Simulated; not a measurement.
Reaction (formal exchange of groups at the Si–Br bond): `C[SiH](F)Br` + `BC` → `BC[SiH](C)F` + HBr

Computed with an electronic-structure code on PBE0-D4/def2-TZVP structures; ΔE is electronic, products minus reactants. CCSD(T)/CBS is the MP2 limit (def2-TZVPP, def2-QZVPP) plus CCSD(T) − MP2 in def2-TZVPP, frozen cores. This one scheme is used for every species. For Br outer-core shells are correlated without core-valence functions, which leaves a few kJ/mol of doubt a bond. Scalar relativity is left out up to krypton. Each species was taken in one conformer, which may not be the lowest.

`C[SiH](F)Br`:

Cartesian coordinates in Å:
```
C -0.715 -0.700 -0.207
Si 0.485 0.613 0.281
F 1.244 0.173 1.611
Br 2.008 0.888 -1.301
H -1.449 -0.852 0.588
H -1.243 -0.411 -1.118
H -0.198 -1.643 -0.392
H -0.133 1.931 0.538
```

`BC`:

```xyz
7

B    -0.609   -0.178    0.609
C     0.463    0.059   -0.484
H    -1.776   -0.056    0.364
H    -0.292   -0.422    1.739
H     0.127   -0.112   -1.508
H     0.665    1.143   -0.412
H     1.421   -0.433   -0.309
```

`BC[SiH](C)F`:

```xyz
13

B     0.767   -0.181    1.778
C    -0.067    0.868    1.034
Si    0.043    0.601   -0.822
C    -0.569   -1.068   -1.342
F    -0.883    1.722   -1.504
H     1.932   -0.001    1.993
H     0.284   -1.229    2.103
H    -1.142    0.810    1.238
H     0.290    1.896    1.164
H     1.426    0.845   -1.302
H    -1.581   -1.250   -0.971
H     0.082   -1.850   -0.940
H    -0.580   -1.161   -2.430
```

HBr:

Z-matrix (Å, degrees):
```
Br
H 1 1.420
```

| species | CCSD/def2-TZVPP energy (Eh) |
| --- | --- |
| `C[SiH](F)Br` | -3002.04456 |
| `BC` | -65.78753 |
| `BC[SiH](C)F` | -494.50178 |
| HBr | -2573.29970 |

(1) Work out ΔE.

Largest T1 diagnostic among the species: 0.011.

Answers

(1) ΔE = (-494.50178) + (-2573.29970) − (-3002.04456) − (-65.78753) = 0.03061 Eh = +80.4 kJ/mol. CCSD(T)/CBS gives +83.6 kJ/mol.

In def2-TZVPP, CCSD(T) changes the Hartree–Fock value by −19.2 kJ/mol (the triples alone add −2.0 kJ/mol) and MP2 changes it by −14.4 kJ/mol. The D4 term adds −4.0 kJ/mol with B3LYP and −2.5 kJ/mol with PBE0; it sums over pairs of atoms, weighted by their polarisabilities, and B3LYP, whose exchange is more repulsive, gets the larger term.

B3LYP here is the variant with VWN-RPA as its local correlation; programs differ in this.

Wall-clock times of runs on species here (2 to 13 atoms): PBE0-D4/def2-TZVPP single point (4 runs), 0.5 to 4.2 s each on 2 to 4 threads; CCSD(T)/def2-QZVPP single point (2 runs), 6.5 s each on 2 threads, plus one NVIDIA H100 GPU for one of the runs; PBE0-D4/def2-TZVP relaxation (4 runs), 2.5 to 49 s each on 2 to 4 threads; MP2/def2-QZVPP single point (2 runs), 14 to 41 s each on 4 threads; CCSD(T)/def2-TZVPP single point (4 runs), 0.89 s to 4.1 min each on 2 to 4 threads; PBE0-D4/def2-TZVP vibrational analysis (3 runs), 3.5 s to 1.7 min each on 2 to 4 threads. They ran on various AMD EPYC, Arm Neoverse and Intel Xeon processors (where recorded). Some hosts and some GPUs were shared, and the program was a development build.
